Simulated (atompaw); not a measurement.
Cutoff test, Ho, PAW (atompaw)

Ho, PAW, made with atompaw 4.2.0.5 (LDA (PW92), scalar-relativistic). Core [Xe] 4f10, reference 5d1 6s2 6p0. Waves: 6s (bound): rc 3.00 bohr; 6s channel at 4.25 Ry: rc 3.00 bohr; 6p (bound, empty): rc 3.00 bohr; 6p channel at 0.45 Ry: rc 3.00 bohr; 5d (bound): rc 3.00 bohr; 5d channel at 0.3 Ry: rc 2.90 bohr. Local part: troulliermartins scheme with l = 3 at 0 Ry, radius 2.95 bohr. Core correction: smooth core density matched at 3.00 bohr. Augmentation charge: besselshape compensation charge, radius 2.25 bohr; PAW radius 3.00 bohr; waves and projectors: custom polynom vanderbiltortho.

The pseudo-atom Hamiltonian at the reference potential is diagonalised in spherical Bessel functions j_l(qr) that vanish at 20 bohr, with q² up to the cutoff. All-electron valence levels (Ry): 6s -0.3294, 6p -0.1021, 5d -0.1738.

Q: How do the lowest levels (Ry) of each channel move with the cutoff, and are there ghosts?

A:

```csv
cutoff (Ry),s #1,s #2,p #1,p #2,p #3,d #1,d #2,f #1,Σ f·Δε (mRy)
8,-1.0770,-0.3292,-1.8347,-0.1019,0.0471,-0.1708,0.0522,0.0999,3.4
10,-1.1153,-0.3293,-1.8360,-0.1019,0.0470,-0.1733,0.0520,0.0999,0.7
12,-1.1710,-0.3294,-1.8415,-0.1020,0.0470,-0.1733,0.0520,0.0999,0.5
15,-1.2184,-0.3294,-1.8567,-0.1020,0.0470,-0.1736,0.0519,0.0999,0.3
400,-1.2578,-0.3294,-1.8664,-0.1021,0.0470,-0.1738,0.0519,0.0998,0.0
```

Result: ghost states, extra bound levels that the all-electron valence spectrum of the same l lacks: p at -25.4 eV, s at -17.1 eV (a true bound ghost makes a file unfit for plane-wave use); 10 mRy is reached at 8 Ry and 1 mRy at 10 Ry.

The atompaw run behind this took 11 s of wall time on one thread (processor not recorded).
